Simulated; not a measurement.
Values are calculated unless marked as measured or tabulated.
Task: The table gives one normalised radial function P(r) = r R(r) (large component) of Pu56+ in [Kr] 4d2 (r in bohr). Level of theory: Dirac Kohn-Sham, BLYP, spin-unpolarised, spherical densities, finite nucleus; open shells fill j = l - 1/2 first; Fermi nuclear charge, rms radius 5.8948 fm (a radial shooting solver on a logarithmic mesh with Libxc functionals).

r	P
0.0009653	0.0000
0.001384	0.0001
0.001983	0.0003
0.00282	0.0009
0.004042	0.0024
0.005747	0.0063
0.008237	0.0166
0.01181	0.0427
0.01679	0.1025
0.02406	0.2352
0.03449	0.4902
0.04904	0.8768
0.07029	1.2812
0.09995	1.2802
0.1433	0.3565
0.2053	-1.2659
0.292	-2.1057
0.4185	-1.3461
0.5998	-0.3232
0.8529	-0.0240

Which n and l does it have? It may be an empty orbital.

Result: n = 4, l = 2: the number of nodes gives n - l - 1 = 1, the rise at small r points to l (this Dirac orbital starts outside the nucleus as r^gamma with gamma = sqrt((l + 1)^2 - (Z/c)^2) = 2.92; the j = 5/2 orbital of l + 1 starts with the same power, but with a smaller coefficient, and then steepens), and the extent must fit the shell. The curve is that of 4d5/2; the two j differ most near the nucleus, where j = l - 1/2 has the larger amplitude, and in heavy atoms j = l - 1/2 is also the more compact. 4d5/2 (empty): eigenvalue -3343.7 eV, 1 radial node at r = 0.156 bohr, <r> = 0.298 bohr, 90 % of the charge inside 0.433 bohr.

Cost: the run behind this took 0.1 s of wall time on one thread (processor not recorded).
